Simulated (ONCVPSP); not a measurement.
# Pseudopotential generation for Po (Z = 84): ONCV, PBE, fully relativistic.

ONCVPSP 4.0.1 was run on this input:

```
# ATOM AND REFERENCE CONFIGURATION
# atsym  z   nc   nv     iexc    psfile
  Po 84.00   12    3        4      upf
#
#   n    l    f
    1    0    2.00
    2    0    2.00
    2    1    6.00
    3    0    2.00
    3    1    6.00
    3    2   10.00
    4    0    2.00
    4    1    6.00
    4    2   10.00
    4    3   14.00
    5    0    2.00
    5    1    6.00
    5    2   10.00
    6    0    2.00
    6    1    4.00
#
# PSEUDOPOTENTIAL AND OPTIMIZATION
# lmax
    3
#
#   l,   rc,      ep,       ncon, nbas, qcut
    0    1.45    0.00    4    7    5.40
    1    1.95    0.00    4    8    4.70
    2    1.40    0.00    4    9    8.90
    3    2.05    0.42    4    7    5.30
#
# LOCAL POTENTIAL
# lloc, lpopt,  rc(5),   dvloc0
    4    5    1.00    0.00
#
# VANDERBILT-KLEINMAN-BYLANDER PROJECTORs
# l, nproj, debl
    0    2    3.10
    1    1    3.00
    2    2    1.60
    3    2    3.20
#
# MODEL CORE CHARGE
# icmod, fcfact, rcfact
    1    0.70    0.00
#
# LOG DERIVATIVE ANALYSIS
# epsh1, epsh2, depsh
   -3.00    5.00    0.02
#
# OUTPUT GRID
# rlmax, drl
    6.00    0.01
#
# TEST CONFIGURATIONS
# ncnf
    4
# nvcnf
#   n    l    f
    3
    5    2   10.00
    6    0    2.00
    6    1    3.00
#
    3
    5    2   10.00
    6    0    2.00
    6    1    2.00
#
    3
    5    2   10.00
    6    0    2.00
    6    1    1.00
#
    3
    5    2   10.00
    6    0    1.00
    6    1    4.00
#
```

Command:

```bash
oncvpspr.x < Po.dat > Po.out
```

Output (shortened: citation, most of the input echo, consistency checks and plot data are left out):

```
ONCVPSP  (Optimized Norm-Conservinng Vanderbilt PSeudopotential)
relativistic version 4.0.1

#   n    l    f        energy (Ha)
    1    0    2.00    -3.4218881D+03
    2    0    2.00    -6.1699177D+02
    2    1    6.00    -5.0266414D+02    -5.9295853D+02
    3    0    2.00    -1.4971487D+02
    3    1    6.00    -1.1858019D+02    -1.3886773D+02
    3    2   10.00    -9.6632888D+01    -1.0091532D+02
    4    0    2.00    -3.4812543D+01
    4    1    6.00    -2.5045146D+01    -3.0078077D+01
    4    2   10.00    -1.6434292D+01    -1.7373054D+01
    4    3   14.00    -6.2376962D+00    -6.4573397D+00
    5    0    2.00    -6.2921112D+00
    5    1    6.00    -3.6303090D+00    -4.6273198D+00
    5    2   10.00    -1.1631166D+00    -1.2894922D+00
    6    0    2.00    -6.1753079D-01
    6    1    4.00    -1.8324327D-01    -2.7215462D-01

Reference configufation results
  iterations    22
  all-electron total energy (Ha)   -2.22477495D+04

Begin loop to  construct optimized pseudo wave functions
and semi-local pseudopoentials for all angular momenta

   Wellstate for l =  0  n =  8 kap= -1
     eigenvalue =   2.4825
     asymptotic potential =   2.9825
     half-point radius =  3.5055

Calculating optimized projector #   1

 for l=   0

    Fraction of norm inside rc  0.166951
    Optimizing pswf for qcut=   5.41 a_B^-1,  ecut=  14.64 Ha

optimize: ERROR ps0norm > uunorm, code will stop
```

The run stopped because the continuity conditions at rc already need more norm inside rc than the all-electron wave has, so norm conservation cannot be met.

The run took about 0.43 s on one core of a shared server CPU.
